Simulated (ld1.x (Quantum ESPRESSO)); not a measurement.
**Scattering properties, TM semilocal potential for protactinium (Pa)**

protactinium (Pa), norm-conserving Troullier–Martins (semilocal form), made with ld1.x (Quantum ESPRESSO) 7.5 (LDA (PZ), scalar-relativistic). Core [Xe] 4f14 5d10 6s2, reference 5f2 6p6 6d2 7s1 7p0. Waves: 7s (bound): rc 2.70 bohr; 6p (bound): rc 1.85 bohr; 5f (bound): rc 1.75 bohr; 6d (bound): rc 3.60 bohr. Local part: the d channel. Core correction: Bessel-smoothed model core inside 1.60 bohr.

The phase is arctan(r·u′/u) with u = r·R(r), unwrapped; energies in Ry, scanned from -4 to 5 Ry. A pole is an energy at which the radial function vanishes at the test radius. The pseudo phase is shifted by a multiple of π to meet the all-electron one at the reference energy, and phase errors are pseudo minus all-electron; the curves can meet again beyond the range given. Levels narrower than the energy grid can be missing from the lists of poles. n/a: not evaluated, since a narrow level or a reset projector energy made the automatic matching unsafe.

```json
{"channel": "s", "radius (bohr)": "3.89", "reference energy (Ry)": "-0.30", "poles, all-electron": "0.73", "poles, pseudo": "0.31, 1.26", "unbroken range about the reference energy with phases within 0.05 rad": "n/a", "phase error 1 Ry above the reference energy (rad)": "n/a"}
{"channel": "p", "radius (bohr)": "3.89", "reference energy (Ry)": "-1.60", "poles, all-electron": "-1.56, 1.78", "poles, pseudo": "-1.56, 1.73", "unbroken range about the reference energy with phases within 0.05 rad": "below 3.2", "phase error 1 Ry above the reference energy (rad)": "-0.001"}
{"channel": "d", "radius (bohr)": "3.89", "reference energy (Ry)": "-0.15", "poles, all-electron": "0.25, 3.51", "poles, pseudo": "0.25, 3.29", "unbroken range about the reference energy with phases within 0.05 rad": "below 1.3", "phase error 1 Ry above the reference energy (rad)": "-0.008"}
{"channel": "f", "radius (bohr)": "3.89", "reference energy (Ry)": "-0.13", "poles, all-electron": "-0.08, 2.27", "poles, pseudo": "-0.08, 2.30", "unbroken range about the reference energy with phases within 0.05 rad": "below 3.5", "phase error 1 Ry above the reference energy (rad)": "+0.014"}
```

Phases in the f channel:

```csv
E (Ry),all-electron,pseudo
-4.00,1.447,1.447
-3.76,1.443,1.443
-3.52,1.439,1.439
-3.28,1.435,1.435
-3.04,1.430,1.430
-2.80,1.425,1.425
-2.56,1.419,1.419
-2.32,1.412,1.412
-2.08,1.405,1.405
-1.84,1.395,1.395
-1.60,1.385,1.385
-1.36,1.372,1.372
-1.12,1.355,1.355
-0.88,1.333,1.333
-0.64,1.300,1.300
-0.40,1.235,1.235
-0.16,0.104,0.105
0.08,-1.817,-1.816
0.32,-1.943,-1.942
0.56,-2.112,-2.110
0.80,-2.505,-2.496
1.04,-3.481,-3.458
1.28,-4.201,-4.189
1.52,-4.460,-4.453
1.76,-4.581,-4.576
2.00,-4.654,-4.649
2.24,-4.707,-4.702
2.48,-4.750,-4.745
2.72,-4.792,-4.785
2.96,-4.839,-4.829
3.20,-4.902,-4.885
3.44,-5.002,-4.969
3.68,-5.224,-5.134
3.92,-5.982,-5.617
4.16,-7.155,-6.859
4.40,-7.514,-7.423
4.64,-7.647,-7.604
4.88,-7.715,-7.689
```

Run time: the calculation behind this took 3.1 s of wall time on one thread (processor not recorded).
